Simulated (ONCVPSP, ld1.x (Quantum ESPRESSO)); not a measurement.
# Pseudopotentials across the periodic table

Generated with ld1.x 7.5 (TM, RRKJ, ultrasoft, PAW), atompaw 4.2 or ONCVPSP 4.0.1. The cutoff is in Ry: for ld1.x and atompaw files where the sum of valence levels is converged to 10 mRy in a Bessel basis, for ONCV files where the hardest occupied wave has 1 mHa per electron of residual kinetic energy. The error is the largest all-electron minus pseudo excitation energy over each file’s own test configurations (ionisations up to +4, promotions, holes and added fractions of an electron), all of which were solved. The labels leave out finer settings (local radius, basis sizes, second energies), which also bear on the numbers. Spin-polarised tests are not counted. The rows are a selection from randomly drawn settings: files with unsolved tests, undetermined cutoffs or missed reference levels are left out.

A true bound ghost makes a file unfit for plane-wave use even where its test errors are small: the radial tests pick states by their node count and pass the ghost by.

```tsv
element	potential	cutoff (Ry)	largest error (meV)	bound ghosts
Ti	ONCV, PW91, scalar-relativistic, rc 1.90/1.70/1.60 (spd), local smoothed, core correction yes, reference 3s2 3p6 3d2 4s1, qcut 5.1/7.7/8.4, projectors 2/1/3	60	+45	none
Co	ultrasoft, LDA (PZ), scalar-relativistic, rc 2.15/2.70/1.50 (spd), local smoothed, core correction yes, reference 3d7 4s1 4p0	50	-890	s
Ni	TM, BLYP, scalar-relativistic, rc 1.60/2.30/1.15 (spd), local s, core correction yes, reference 3d8 4s2 4p0	180	-474	none
Am	ONCV, LDA (Perdew-Wang 92), scalar-relativistic, rc 2.20/2.90/4.00 (spd), local smoothed, core correction yes, reference 6s2 6p6 6d1 7s1, qcut 7.1/4.7/4, projectors 2/3/2	30	-156	none
```

Fill in the row for Tc: ONCV, PBEsol, scalar-relativistic, rc 1.55/2.15/1.50 (spd), local smoothed, core correction yes, reference 4s2 4p6 4d5 5s1 5p1, qcut 9/7.7/6.2, projectors 2/2/2.

cutoff 54 Ry, largest error -4.7 meV, bound ghosts: none.

Fill in the row for Ge: TM, LDA (PZ), fully relativistic, rc 1.50/2.15/1.90 (spd), local s, core correction no, reference 4s2 4p0.

cutoff 30 Ry, largest error +148 meV, bound ghosts: p1/2, d3/2, d5/2.

Run times: 6 timed runs behind this took 1 to 9.8 s of wall time each (median 3.2 s), on one thread (processor not recorded).
